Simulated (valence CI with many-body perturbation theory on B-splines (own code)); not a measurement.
**No⁶³⁺ in brief**

Computed by relativistic CI+MBPT: three valence electrons over a frozen Dirac-Fock core [Kr], radial functions for each j: 7 s, 7 p, 8 d, 6 f, 4 g, 1 h, with the one-electron correlation potential Σ1 (screened to all orders), the two-electron term Σ2, the three-electron term Σ3, Breit, model QED; selected single and double excitations, second order for the rest, scaled by the run's own slope (own B-spline code, finite nucleus).

No measured spectrum was set against this ion. As an estimate, large intervals hold to a few tenths of a per cent, small ones and those within an open d or f shell to about a per cent. Excitations out of the core, of the other parity, are not computed and may begin above about 216 eV (a cautious bound); beyond it only levels of the ground parity were kept, without lifetimes.

Levels are named by their leading jj configuration (3d3/2^4 stands for four electrons in 3d with j = 3/2), which in mixed levels can hold well under half, so a name can repeat and another be missing.

Rates and lifetimes use the calculated energies. Strong lines usually hold to 10 to 20 %, long lifetimes can be off by a factor of two.

What is the ground level?

(4d3/2^3) J=3/2, composition 43 % 4d3 2D + 38 % 4d3 4F + 13 % 4d3 2P, g = 0.759.

How well does LS coupling describe the low levels?

Among the lowest 19 levels the leading LS term, summed over configurations, holds 57 % on average. For single configurations the figures are 57 % in LS and 100 % in jj coupling. Terms mix most in the J = 3/2 level at 789450 cm⁻¹, where the leading one holds 38 %.

What is the ionisation energy?

4321.7 eV; NIST lists 4320 ± 19 eV (theoretical).

Timing: the calculation behind this needed 32 s (wall time) on one thread of Intel Xeon at 2.3 GHz. The host was shared with other jobs.
